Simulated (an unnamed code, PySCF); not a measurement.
Energy difference R1 + R2 → P1, each structure at its B3LYP-D3(BJ)/def2-TZVP stationary point, reached from a drawn start (curvature not checked).
R1: H2O (SMILES O), charge 0, multiplicity 1.
P1, H8O2Sn2 (SMILES O.[SnH3][O][SnH3]) (charge 0, multiplicity 1, Z-matrix in Å and degrees):
```
O
Sn 1 1.9776
Sn 1 1.9923 2 130.06
H 3 1.7034 1 107.93 2 -101.29
H 3 1.7042 4 114.77 1 118.17
H 2 1.7064 1 104.17 3 174.19
H 2 1.7123 6 112.72 1 -116.07
H 2 1.7127 6 112.81 7 -127.35
H 3 1.7207 4 111.35 5 127.70
H 1 1.8282 2 131.69 6 19.52
O 10 0.9770 1 151.64 2 161.22
H 11 0.9620 10 105.55 1 109.19
```
R2: H6OSn2 (SMILES [SnH3][O][SnH3]), charge 0, multiplicity 1.

P less R. No zero-point or thermal terms; no spin–orbit coupling. One arrangement of each flexible species, with no search for the lowest. No counterpoise correction.

Cores are frozen in the correlated methods. In cc and def2 sets filled d and f shells under p-block atoms count as core.

Codes used: unnamed code (Gaussian basis) for Hartree–Fock, density functionals and correlated methods; PySCF for M06-2X and the D3/D4 terms. Each number belongs to the level named beside it. Elements past Kr take the def2 small-core potentials, without spin–orbit coupling.

```json
[
 {"level": "PBE-D4/def2-TZVPPD", "reaction energy (meV)": "-334.7"},
 {"level": "revPBE/def2-TZVPPD", "reaction energy (meV)": "-157.3"},
 {"level": "r2SCAN/def2-TZVPPD", "reaction energy (meV)": "-317.4"},
 {"level": "B3LYP/def2-TZVPPD", "reaction energy (meV)": "-226.8"},
 {"level": "M06-2X/def2-TZVPPD", "reaction energy (meV)": "-344.8"},
 {"level": "B2PLYP/def2-TZVPPD", "reaction energy (meV)": "-263.3"},
 {"level": "B2PLYP-D3(BJ)/def2-TZVPPD", "reaction energy (meV)": "-316.0"},
 {"level": "SCS-MP2/def2-QZVPPD", "reaction energy (meV)": "___"},
 {"level": "CCSD/def2-TZVPPD", "reaction energy (meV)": "___"}
]
```

Task: Fill in the missing entries.

Result: 
- SCS-MP2/def2-QZVPPD, reaction energy (meV): -264.5
- CCSD/def2-TZVPPD, reaction energy (meV): -284.5

The unnamed code is a quantum-chemistry and plane-wave program.
